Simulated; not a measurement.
Values are calculated unless marked as measured or tabulated.
Valence configurations of the neptunium ion Np3+ (all share [Rn]). Code: a radial shooting solver on a logarithmic mesh with Libxc functionals. Model: Dirac Kohn-Sham, BLYP, spin-unpolarised, spherical densities, point nucleus; open shells fill j = l - 1/2 first. Energies are relative to 5f4; eigenvalues in eV.

| valence | E (eV) | e(5f5/2) | e(6d3/2) | e(7p1/2) | e(7s1/2) |
|---|---|---|---|---|---|
| 5f4 | 0.000 | -26.981 | - | - | - |
| 5f3 6d1 | 5.157 | -30.611 | -24.305 | - | - |
| 5f3 7s1 | 6.477 | -32.567 | - | - | -24.103 |
| 5f2.5 6d0.5 7s1 | 10.250 | -34.513 | -26.344 | - | -24.485 |
| 5f1.5 6d0.5 7s2 | 22.498 | -40.664 | -29.166 | - | -26.131 |
| 5f2 6d1 7s1 | 14.653 | -36.503 | -27.053 | - | -24.854 |
| 5f3 7p1 | 11.390 | -33.391 | - | -19.653 | - |
| 5f1 6d1 7s2 | 28.590 | -42.764 | -29.888 | - | -26.478 |
| 5f2 6d0.5 7s1.5 | 15.811 | -37.545 | -27.746 | - | -25.314 |
| 5f2 6d2 | 12.684 | -34.460 | -25.680 | - | - |

NIST lists [Rn] 5f4 as the ground configuration; this level of theory agrees among the configurations tried. The energies are those of spherical spin-averaged densities, not of single terms.

Run times: 10 timed runs behind this needed 0.24 to 0.27 s of wall time each (median 0.25 s), on one thread (processor not recorded).
